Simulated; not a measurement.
Values are calculated unless marked as measured or tabulated.
Q: Isoelectronic series with 19 electrons, each ion in its NIST ground configuration. Code: a radial shooting solver on a logarithmic mesh with Libxc functionals. Model: Dirac Kohn-Sham, BLYP, spin-unpolarised, spherical densities, point nucleus; open shells are shared between the two j in proportion to 2j + 1. Total energies (hartree) and mean radii <r> (bohr) (* marks an orbital that is empty in some or all of the ions):

ion    configuration  E (hartree)  4s1/2*   3p3/2
K           [Ar] 4s1   -602.31341   4.924   1.441
Co8+        [Ar] 3d1  -1372.22568   1.605  0.7314
Br16+       [Ar] 3d1  -2477.11735   1.022  0.4928
Tc24+       [Ar] 3d1  -3926.96118  0.7514  0.3721
Pr40+       [Ar] 3d1   -7926.1543  0.4869  0.2491
Ho48+       [Ar] 3d1  -10522.2513  0.4111  0.2132
Re56+       [Ar] 3d1  -13560.5391  0.3536  0.1861
Bi64+       [Ar] 3d1  -17089.3328  0.3082  0.1647
Pa72+       [Ar] 3d1  -21176.0009  0.2712  0.1474
Es80+       [Ar] 3d1  -25918.5720  0.2400  0.1331
Bh88+       [Ar] 3d1  -31469.0637  0.2129  0.1211

Estimate the row of Sb32+ ([Ar] 3d1).

A: E (hartree) -5736.62030; 4s1/2* 0.5925; 3p3/2 0.2987.

Cost: 12 timed runs behind this took 0.12 to 5.7 s of wall time each (median 0.12 s), on one thread of Arm Neoverse N1. The hosts were shared with other jobs, which can slow a run.
